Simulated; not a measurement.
Program: an electronic-structure code.

Input file:

```yaml
crystal:
  lattice:
    - [7.53, 0.0, 0.0]
    - [-3.765, 6.521171, 0.0]
    - [0.0, 0.0, 11.0]
  atoms:
    - { symbol: B, position: [-0.01029569, 0.01445366, 0.10720006] }
    - { symbol: "N", position: [0.20583433, 0.10481385, 0.1187012] }
    - { symbol: B, position: [-0.00020253, 0.32702863, 0.08165408] }
    - { symbol: "N", position: [0.23561785, 0.43884039, 0.09556711] }
    - { symbol: B, position: [0.0049636, 0.65503506, 0.11861623] }
    - { symbol: "N", position: [0.21822219, 0.77111436, 0.11215404] }
    - { symbol: B, position: [0.32491492, -0.00134122, 0.12273098] }
    - { symbol: "N", position: [0.54923376, 0.11159128, 0.07287782] }
    - { symbol: B, position: [0.3479979, 0.334851, 0.09270215] }
    - { symbol: "N", position: [0.55323986, 0.4457132, 0.04399664] }
    - { symbol: B, position: [0.33183698, 0.66762468, 0.08745371] }
    - { symbol: "N", position: [0.54506535, 0.77298303, 0.08081873] }
    - { symbol: B, position: [0.65920423, 0.00098443, 0.08187651] }
    - { symbol: "N", position: [0.88398287, 0.11720216, 0.08726866] }
    - { symbol: B, position: [0.66384407, 0.34463135, 0.06520276] }
    - { symbol: "N", position: [0.89766092, 0.44586027, 0.07062608] }
    - { symbol: B, position: [0.65299008, 0.6636312, 0.08623141] }
    - { symbol: "N", position: [0.88116986, 0.77575007, 0.09633288] }
    - { symbol: O, position: [0.89705084, 0.68235972, 0.21889042], spin: 1.0 }
magnetization:
  spin_polarized: true
basis:
  ecutwfc: 420.0
kpoints:
  mp_grid: { grid: [2, 2, 1] }
hamiltonian:
  xc: pbe
  dispersion: d3bj
scf:
  occupations: { method: fermi_dirac, width: 0.05 }
  lower_state_search: "off"
  max_iter: 66
md:
  timestep: 1
  n_steps: 25
  ensemble: nvt_langevin
  temperature: 2400.0
  initial_velocities: maxwell_boltzmann
  seed: 373195
  pressure: 1.0
```

Launched with:

```bash
$ dft run input.yaml --threads 1 --pin off --max-ram 3072MiB --backend cpu --events-out ev --progress --plain --runs-dir out
```

**Question.** Does this input run?

**Answer.** The input was rejected before any iteration.

```
Error: invalid value for `md.pressure`: only applies to ensemble: npt_langevin — drop it or switch ensemble
```

The PBE-D3(BJ) dynamics run behind this (19 atoms in its input) lasted 0.02 s of wall time on one thread of Intel Xeon 6975P-C (Granite Rapids). The host was shared, and the program was a development build.
